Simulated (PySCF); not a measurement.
C₄H₁₂AlBS, SMILES CB(C)[S][Al]([CH3])[CH3] (GFN2-xTB optimised geometry):

```
19

B     -0.235    -0.001     0.000
C     -1.072     1.349     0.000
C     -1.001    -1.385    -0.014
S      1.548    -0.001     0.000
Al     1.969     2.198     0.076
C      2.798     2.897    -1.591
C      1.605     3.101     1.815
H     -0.492     2.216    -0.348
H     -1.408     1.580     1.012
H     -1.969     1.285    -0.615
H     -1.312    -1.621    -1.033
H     -0.389    -2.216     0.326
H     -1.910    -1.362     0.585
H      3.266     3.874    -1.444
H      2.080     3.012    -2.411
H      3.574     2.219    -1.964
H      1.025     4.021     1.686
H      2.530     3.398     2.320
H      1.053     2.469     2.521
```

Method: B3LYP/def2-SVP run with PySCF.

Problem. What are the frontier orbital energies and the dipole moment?

Solution. HOMO-2 -7.98 eV, HOMO-1 -7.11 eV, HOMO -6.91 eV, LUMO -1.01 eV, LUMO+1 -0.16 eV; dipole moment 1.88 D.

On the same geometry PBE/def2-SVP in PySCF gives HOMO-2 -6.95 eV, HOMO-1 -6.14 eV, HOMO -6.03 eV, LUMO -1.65 eV, LUMO+1 -0.93 eV; dipole moment 1.89 D.

Meta-Löwdin charges at B3LYP/def2-SVP: B1 0.11, C2 -0.38, C3 -0.40, S4 -0.23, Al5 0.78, C6 -0.58, C7 -0.58, H8 0.08, H9 0.12, H10 0.11, H11 0.12, H12 0.10, H13 0.10, H14 0.10, H15 0.11, H16 0.11, H17 0.11, H18 0.11, H19 0.11.
